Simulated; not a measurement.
Hs2+, configuration [Hg] 5f14 6p5 6d5 7s1 7p1 (not the ground configuration).

Method: scalar-relativistic Kohn-Sham, exchange-only PBE, spin-unpolarised, spherical densities, point nucleus; computed with a radial shooting solver on a logarithmic mesh with Libxc functionals.

Energy parts (eV):
total: -1159612.13
kinetic: 1509410.51
electron-nucleus: -3066472.48
Hartree: 414585.07
exchange: -17135.23

Orbitals (lengths in bohr, moments of r in powers of bohr; <r^-3> diverges for s and p1/2):
| orbital | occ. | eigenvalue (eV) | <r> | <r^2> | <r^-3> |
|---|---|---|---|---|---|
| 1s | 2 | -175189.5 | 0.01044 | 0.0001580 | - |
| 2s | 2 | -35056.16 | 0.04386 | 0.002312 | - |
| 2p | 6 | -26848.73 | 0.04359 | 0.002341 | 97700 |
| 3s | 2 | -9307.142 | 0.1142 | 0.01500 | - |
| 3p | 6 | -7109.264 | 0.1232 | 0.01764 | 25310 |
| 3d | 10 | -5703.100 | 0.1133 | 0.01498 | 2337 |
| 4s | 2 | -2615.324 | 0.2441 | 0.06729 | - |
| 4p | 6 | -1904.812 | 0.2720 | 0.08399 | 7223 |
| 4d | 10 | -1369.194 | 0.2808 | 0.09057 | 625.4 |
| 4f | 14 | -856.5838 | 0.2679 | 0.08289 | 146.3 |
| 5s | 2 | -667.4062 | 0.4859 | 0.2640 | - |
| 5p | 6 | -434.3395 | 0.5601 | 0.3520 | 1997 |
| 5d | 10 | -243.1680 | 0.6367 | 0.4593 | 150.0 |
| 5f | 14 | -67.7295 | 0.7970 | 0.7447 | 23.54 |
| 6s | 2 | -130.1608 | 1.017 | 1.151 | - |
| 6p | 5 | -70.7346 | 1.273 | 1.815 | 367.7 |
| 6d | 5 | -25.8819 | 1.814 | 3.761 | 16.01 |
| 7s | 1 | -25.6002 | 2.417 | 6.520 | - |
| 7p | 1 | -14.9063 | 3.309 | 12.25 | 45.97 |
| 7d | 0 | -7.4450 | 5.193 | 30.09 | 1.773 |

The highest occupied level is 7p at -14.906 eV. The density falls to 0.001 e/bohr^3 at r = 4.40 bohr.

Cost: the calculation behind this needed 0.29 s of wall time on one thread (processor not recorded).
